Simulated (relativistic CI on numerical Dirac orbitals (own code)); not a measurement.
Line list: Electric-dipole lines, Rg93+

Calculated at this level of theory: Dirac-Coulomb-Breit CI, separate exchange-only KLI orbitals for each configuration, a model potential for QED, unscaled Slater integrals (own radial code, finite nucleus).

Configuration list (outside the closed core [Ne]): 3s²3p⁶, 3s²3p⁵3d, 3s3p⁶3d, 3s²3p⁵4s, 3s²3p⁵4p, 3s²3p⁵4d, 3s²3p⁵4f, 3s3p⁶4s, 3s3p⁶4p, 3p⁶3d4p, 3s²3p⁵5s, 3s3p⁶4d, 3s3p⁶4f, 3s²3p⁵5p, 3s²3p⁵5d, 3s²3p⁵5f, 3s²3p⁵5g, 3s²3p⁵6s, 3s²3p⁵6p, 3s3p⁶5s, 3s²3p⁵6d, 3s3p⁶5p, 3p⁶3d², 3p⁵3d³, 3p⁵3d²4s, 3p⁵3d²4p, 3p⁵3d²4d, 3p⁵3d²4f, 3p⁶3d4s, 3p⁵3d4s², 3p⁵3d4s4p, 3p⁵3d4s4d, 3p⁵3d4s4f. Double excitations out of closed p, d and f shells are left out; levels of such configurations are missing from the list, as are those of other unlisted configurations, and high levels can miss mixing partners. These lack a partner that the ground configuration has and come out too high: 3s²3p⁵5s, 3s²3p⁵5p, 3s²3p⁵5d, 3s²3p⁵5f, 3s²3p⁵5g.

```
λ vac (Å)               Lower                Upper   A (s⁻¹)  log gf  S velocity/length
   1.2659   3s²3p⁵3d ³F°3 [4]   3s²3p⁵5f ³G4 [157]  4.57e+14    0.00               0.99
   1.3273   3s²3p⁵3d ³F°4 [6]   3s²3p⁵5f ³G5 [161]  4.37e+14    0.10               0.99
   1.7029      3s²3p⁶ ¹S0 [1]   3s²3p⁵4d ¹P°1 [33]  1.22e+15    0.20               0.98
   1.7653  3s²3p⁵3d ³F°2 [10]   3s²3p⁵4f ³G3 [156]  9.76e+14    0.50               0.99
   1.7668    3s3p⁶3d ³D1 [12]   3s3p⁶4f ³F°2 [181]  1.11e+15    0.41               0.99
   1.7682   3s²3p⁵3d ³P°0 [2]    3s²3p⁵4f ³D1 [36]  6.35e+14   -0.05               0.98
   1.7689   3s²3p⁵3d ³F°3 [4]    3s²3p⁵4f ³F3 [39]  2.52e+14   -0.08               0.97
   1.7695    3s3p⁶3d ³D2 [13]   3s3p⁶4f ³F°3 [182]  1.23e+15    0.61               0.99
   1.7700   3s²3p⁵3d ³P°1 [3]    3s²3p⁵4f ³D2 [38]  7.70e+14    0.26               0.98
   1.7711   3s²3p⁵3d ³D°2 [5]    3s²3p⁵4f ³F3 [39]  9.87e+14    0.51               0.99
   1.7712   3s²3p⁵3d ³F°3 [4]    3s²3p⁵4f ³G4 [37]  1.23e+15    0.72               1.00
   1.7724   3s²3p⁵3d ³D°2 [5]    3s²3p⁵4f ³D2 [38]  4.38e+14    0.01               0.97
   1.7735   3s²3p⁵3d ³P°1 [3]    3s²3p⁵4f ³D1 [36]  5.97e+14   -0.07               0.97
   1.7801  3s²3p⁵3d ³D°1 [11]   3s²3p⁵4f ³F2 [160]  9.68e+14    0.36               0.99
   1.8799  3s²3p⁵3d ³P°2 [14]   3s²3p⁵4f ³D3 [169]  1.17e+15    0.64               0.98
   1.8811    3s3p⁶3d ³D3 [16]   3s3p⁶4f ³F°4 [183]  1.23e+15    0.77               0.99
   1.8814  3s²3p⁵3d ³F°3 [15]   3s²3p⁵4f ³G4 [171]  1.23e+15    0.77               0.99
   1.8839   3s²3p⁵3d ³F°4 [6]    3s²3p⁵4f ³G5 [40]  1.23e+15    0.86               1.00
   1.8843   3s²3p⁵3d ¹D°2 [7]    3s²3p⁵4f ¹F3 [41]  1.02e+15    0.58               0.98
   1.8862    3s3p⁶3d ¹D2 [17]   3s3p⁶4f ¹F°3 [184]  1.18e+15    0.64               0.99
   1.8872   3s²3p⁵3d ³D°3 [8]    3s²3p⁵4f ³F4 [42]  1.10e+15    0.72               0.99
   1.8997   3s²3p⁵3d ¹P°1 [9]    3s²3p⁵4f ¹D2 [43]  9.91e+14    0.43               1.00
   2.1992      3s²3p⁶ ¹S0 [1]   3s²3p⁵4s ¹P°1 [19]  2.83e+14   -0.21               0.98
   3.7949      3s²3p⁶ ¹S0 [1]   3s²3p⁵3d ³D°1 [11]  1.54e+14    0.00               0.93
   3.8520   3s²3p⁵3d ¹D°2 [7]     3s3p⁶3d ¹D2 [17]  1.03e+14    0.06               0.96
   3.8592   3s²3p⁵4f ³G5 [40]   3s3p⁶4f ³F°4 [183]  1.67e+14    0.53               0.94
   3.8685   3s²3p⁵3d ³F°3 [4]     3s3p⁶3d ³D2 [13]  1.85e+14    0.32               0.99
   3.8707   3s²3p⁵3d ³F°4 [6]     3s3p⁶3d ³D3 [16]  1.69e+14    0.43               1.00
   3.8839   3s²3p⁵3d ³P°1 [3]     3s3p⁶3d ³D1 [12]  1.07e+14   -0.14               0.96
   3.9058   3s²3p⁵3d ³D°3 [8]     3s3p⁶3d ³D3 [16]  7.08e+13    0.05               0.98
   3.9337  3s²3p⁵4d ³F°3 [28]   3s²3p⁵5f ³G4 [157]  1.93e+14    0.61               0.99
   4.1462  3s²3p⁵4d ³F°4 [31]   3s²3p⁵5f ³G5 [161]  2.06e+14    0.77               0.99
   4.1482  3s²3p⁵4d ¹D°2 [32]   3s²3p⁵5f ¹F3 [162]  1.65e+14    0.47               1.00
   4.1517  3s²3p⁵4d ³D°3 [34]   3s²3p⁵5f ³F4 [163]  1.83e+14    0.63               1.00
   4.3010   3s²3p⁵4f ³D1 [36]  3s²3p⁵5g ³F°2 [167]  2.56e+14    0.55               0.99
   4.3109   3s²3p⁵4f ³G4 [37]  3s²3p⁵5g ³H°5 [168]  3.41e+14    1.02               1.00
   4.3131   3s²3p⁵4f ³D2 [38]  3s²3p⁵5g ³G°3 [170]  2.67e+14    0.72               1.00
   4.3171   3s²3p⁵4f ³F3 [39]  3s²3p⁵5g ³G°4 [172]  3.03e+14    0.88               1.00
   4.3937   3s²3p⁵4f ³G5 [40]  3s²3p⁵5g ³H°6 [173]  3.45e+14    1.11               1.00
   4.4026   3s²3p⁵4f ¹F3 [41]  3s²3p⁵5g ¹G°4 [175]  3.02e+14    0.90               0.99
   4.4112   3s²3p⁵4f ³F4 [42]  3s²3p⁵5g ³G°5 [176]  3.20e+14    1.01               1.00
   4.4277   3s²3p⁵4f ¹D2 [43]  3s²3p⁵5g ¹F°3 [174]  2.96e+14    0.78               0.99
   9.6925   3s²3p⁵4p ³D2 [21]   3s²3p⁵4d ³F°3 [28]  2.83e+13    0.45               1.03
   9.9597  3s²3p⁵4s ³P°2 [18]    3s²3p⁵4p ³D3 [22]  2.81e+13    0.47               1.01
   12.359      3s²3p⁶ ¹S0 [1]    3s²3p⁵3d ¹P°1 [9]  8.45e+12   -0.24               0.81
```

Terms are leading LS components. Brackets give the number of a level in order of energy, since labels repeat. The list gives strong lines, with weight on those to low levels, among the lowest 400 of 2050 levels, so that lines to higher ones, which can be the strongest, are missing. Levels whose partners in the same complex of configurations lie outside the list can be far off, and so can their lines. Rates are taken at the computed energies, electric ones in the length gauge. A velocity-to-length ratio far from 1 marks an uncertain rate.

At this charge energies of transitions that change n are usually good to better than 1 %, and those within a shell (Δn = 0) to a few per cent.

LS names give the leading component of a level, which can be under half, so a name can repeat, a term be missing and a line seem to break the LS rules.

Timing: the calculation behind this needed 4.8 s of wall time on one thread of Intel Xeon Platinum 8375C (Ice Lake). The host was shared, so the time is rough.
